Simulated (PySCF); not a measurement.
MP2, SCS-MP2 and SOS-MP2 from spin components

System: propylene carbonate (C4H6O3), singlet, at a GFN2-xTB geometry. Level: MP2/STO-3G run with PySCF. Sums are taken with unrounded values, so a last digit can differ.

PySCF was given this input:
```python
from pyscf import gto, scf, mp

mol = gto.M(
    atom='''
C     2.219620   -0.201197    0.323069
C     0.981639   -0.302141   -0.557718
C     0.000687   -1.410567   -0.113021
O    -1.147758   -0.706556    0.313792
C    -0.999132    0.612859    0.096027
O    -1.820205    1.429271    0.347729
O     0.197915    0.878967   -0.447089
H     1.932265   -0.085005    1.365601
H     2.807989    0.662937    0.027893
H     2.822871   -1.098013    0.212881
H     1.271279   -0.408609   -1.608907
H    -0.279193   -2.083363   -0.928599
H     0.388292   -1.995127    0.725531
''',
    basis='sto-3g',
    charge=0,
    spin=0,
    verbose=4,
)

mf = scf.RHF(mol)
mf.kernel()

pt = mp.MP2(mf)
pt.kernel()
print('E(MP2) = %.10f' % pt.e_tot)
```

It gave an SCF energy of -374.673339 Eh, a same-spin correlation energy of -0.060884 Eh and an opposite-spin one of -0.276610 Eh.

Problem. Work out the MP2, SCS-MP2 (6/5 and 1/3) and SOS-MP2 (1.3 and 0) correlation and total energies.

Solution. MP2: -0.276610 + (-0.060884) = -0.337494 Eh, total -375.010834 Eh, as the program printed. SCS-MP2: 1.2 × (-0.276610) + (-0.060884)/3 = -0.352227 Eh, total -375.025567 Eh. SOS-MP2: 1.3 × (-0.276610) = -0.359594 Eh, total -375.032933 Eh. Opposite spins carry 82 % of the MP2 correlation; same-spin pairs are already kept apart by exchange.
